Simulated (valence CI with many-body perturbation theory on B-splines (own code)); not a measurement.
Valence orbitals of Hs LXXXVI

Level of theory: relativistic CI+MBPT: five valence electrons over a frozen Dirac-Fock core [Ar], a basis of 7 s, 7 p, 8 d, 6 f, 4 g, 1 h functions for each j, with the one-electron correlation potential Σ1, the two-electron term Σ2, the three-electron term Σ3, Breit, model QED; selected CI, second order for the rest, scaled by the run's own slope (own B-spline code, finite nucleus).

No measured spectrum was set against this ion. As an estimate, large intervals hold to a few tenths of a per cent, small ones and those within an open d or f shell to about a per cent. Excitations out of the core, of the other parity, are not computed and may begin above about 421 eV (a cautious bound); beyond it only levels of the ground parity were kept, without lifetimes. Only levels of the ground parity were solved; by the run's estimate the other parity begins above the list, which can be wrong where configurations are misplaced.

These are the spectroscopic orbitals of the CI (the correlating ones are not listed), shaped by the core and the other valence electrons. h is the expectation value of the core's Dirac-Fock operator, without the valence repulsion; Σ1 is computed up to l = 3 at one energy for each symmetry, that of its lowest orbital but kept below the first core excitation, so for empty shells it is not the orbital's own correlation shift; Breit and QED include the response of the core.

```tsv
Orbital	h (hartree)	Σ1 (cm⁻¹)	Breit (cm⁻¹)	QED (cm⁻¹)	⟨r⟩ (bohr)
4s1/2	-320.57	-10528	78451	60156	0.2152
5s1/2	-195.72	-3912	36775	29278	0.3533
6s1/2	-131.72	-1939	19757	16235	0.5268
4p1/2	-314.68	-12550	124025	13498	0.2086
5p1/2	-192.81	-4623	59522	6630	0.3482
6p1/2	-130.09	-2308	31668	3695	0.5232
4p3/2	-280.62	-9717	51926	13729	0.2364
5p3/2	-176.16	-3889	26175	7017	0.3828
6p3/2	-120.74	-1998	17601	4007	0.5650
3d3/2	-499.95	-24787	131485	-5374	0.1031
4d3/2	-273.31	-12606	50738	-995	0.2192
5d3/2	-172.59	-5019	25196	-332	0.3690
3d5/2	-483.39	-17398	70829	2101	0.1086
4d5/2	-266.68	-10842	27917	1681	0.2259
5d5/2	-169.24	-4188	13908	980	0.3773
4f5/2	-260.56	-29552	10566	-1971	0.1974
5f5/2	-166.4	-11362	4732	-934	0.3508
4f7/2	-257.96	-19313	2983	-458	0.2006
5f7/2	-165.02	-7533	1607	-165	0.3547
5g7/2	-163.38		999	-339	0.3138
5g9/2	-162.67		113	56.6	0.3159
```

Among the shells of the start configuration 3d5, Σ1 is largest in size for 3d3/2, where it is 0.023 % of h.

Lowest root of each symmetry, sizes in configuration state functions:

```json
{"J": "1/2", "Parity": "even", "Roots": "3", "Reference": "74", "Variational": "17051", "Second order": "2488", "Change by selected CI (cm⁻¹)": "-28148", "Change by second order (cm⁻¹)": "-2"}
{"J": "3/2", "Parity": "even", "Roots": "5", "Reference": "127", "Variational": "25304", "Second order": "54967", "Change by selected CI (cm⁻¹)": "-25514", "Change by second order (cm⁻¹)": "-24"}
{"J": "5/2", "Parity": "even", "Roots": "7", "Reference": "152", "Variational": "25348", "Second order": "64710", "Change by selected CI (cm⁻¹)": "-26432", "Change by second order (cm⁻¹)": "-65"}
{"J": "7/2", "Parity": "even", "Roots": "5", "Reference": "137", "Variational": "24021", "Second order": "23587", "Change by selected CI (cm⁻¹)": "-24273", "Change by second order (cm⁻¹)": "-144"}
{"J": "9/2", "Parity": "even", "Roots": "4", "Reference": "107", "Variational": "24209", "Second order": "19814", "Change by selected CI (cm⁻¹)": "-25030", "Change by second order (cm⁻¹)": "-131"}
{"J": "11/2", "Parity": "even", "Roots": "2", "Reference": "67", "Variational": "24473", "Second order": "11781", "Change by selected CI (cm⁻¹)": "-23582", "Change by second order (cm⁻¹)": "-23"}
{"J": "13/2", "Parity": "even", "Roots": "1", "Reference": "35", "Variational": "19791", "Second order": "6407", "Change by selected CI (cm⁻¹)": "-21538", "Change by second order (cm⁻¹)": "-8"}
```

Run time: the calculation behind this took 36 s on one thread of Intel Xeon at 2.3 GHz. The host was shared with other jobs.
